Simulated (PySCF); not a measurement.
Lowest singlet excitation (eV) of eight silicon and germanium compounds: TDA-PBE beside TDA-ωB97X, computed with PySCF for isolated molecules in the bases named; differences from unrounded values. The eight are the first of their class met in an unordered collection, after screening for sound electronic states; none was chosen by its value. Each molecule has one DFT geometry for both levels.

```json
[
 {"molecule": "C2H5FSi2, SMILES C#C[Si@@H](F)[SiH3]", "basis": "def2-SVPD", "TDA-ωB97X": "5.63"},
 {"molecule": "C2H9FOSi2, SMILES C[SiH2]CO[SiH2]F", "basis": "def2-SVPD", "TDA-ωB97X": "7.99"},
 {"molecule": "C4H8OSi, SMILES [SiH]1(CC(C1)=O)C", "basis": "def2-SVPD", "TDA-ωB97X": "4.40"},
 {"molecule": "C2H8BClSi, SMILES Cl[SiH2]B(C)C", "basis": "def2-SVPD", "TDA-ωB97X": "4.91"},
 {"molecule": "ethenyl silylformate (C3H6O2Si), SMILES C=COC(=O)[SiH3]", "basis": "def2-SVPD", "TDA-ωB97X": "4.99"},
 {"molecule": "Si(Cl)(Me)2(NH2) (C2H8ClNSi), SMILES C[Si](C)(N)Cl", "basis": "def2-SVPD", "TDA-ωB97X": "7.28"},
 {"molecule": "C2H7ClOSi2, SMILES C([SiH3])(=C)[Si@@H](Cl)O", "basis": "def2-SVPD", "TDA-ωB97X": "5.83"},
 {"molecule": "C3H13NSi2, SMILES C([SiH3])(N)(CC)[SiH3]", "basis": "def2-SVPD", "TDA-ωB97X": "6.19"}
]
```

### Question
Estimate the TDA-PBE values and say how TDA-PBE differs from TDA-ωB97X over the set. (The exact figures need the calculation; the answer reports its results.)

### Answer

```tsv
molecule	TDA-PBE	difference
C2H5FSi2, SMILES C#C[Si@@H](F)[SiH3]	5.06	-0.57
C2H9FOSi2, SMILES C[SiH2]CO[SiH2]F	6.55	-1.44
C4H8OSi, SMILES [SiH]1(CC(C1)=O)C	4.05	-0.35
C2H8BClSi, SMILES Cl[SiH2]B(C)C	4.23	-0.68
ethenyl silylformate (C3H6O2Si), SMILES C=COC(=O)[SiH3]	4.45	-0.54
Si(Cl)(Me)2(NH2) (C2H8ClNSi), SMILES C[Si](C)(N)Cl	5.98	-1.30
C2H7ClOSi2, SMILES C([SiH3])(=C)[Si@@H](Cl)O	5.02	-0.80
C3H13NSi2, SMILES C([SiH3])(N)(CC)[SiH3]	4.86	-1.33
```
TDA-PBE lies below TDA-ωB97X in 8 and above it in 0 of the eight; the mean signed difference is -0.88 and the largest -1.44 eV.
